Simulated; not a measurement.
Here is a job for the program.
Input:
```yaml
crystal:
  periodic: [false, false, false]
  atoms:
    - {symbol: O, position_ang: [-1.03999170, -0.46775065, -0.00405004]}
    - {symbol: C, position_ang: [-0.07158051, 0.29026371, 0.00151333]}
    - {symbol: O, position_ang: [1.13823216, 0.06937908, 0.00197307]}
    - {symbol: H, position_ang: [-0.35644062, 1.44539027, 0.00753576]}
basis:
  gaussian:
    orbitals: def2-TZVP
hamiltonian:
  xc: pbe
total_charge: -1
```

Problem. Estimate the total energy that PBE/def2-TZVP returns for this input.

Solution. -189.0838 Eh

Problem. What is the computed number of basis functions (PBE/def2-TZVP)?

Solution. 99

A gas-phase anion may not be bound at this level; its values then depend on the basis.
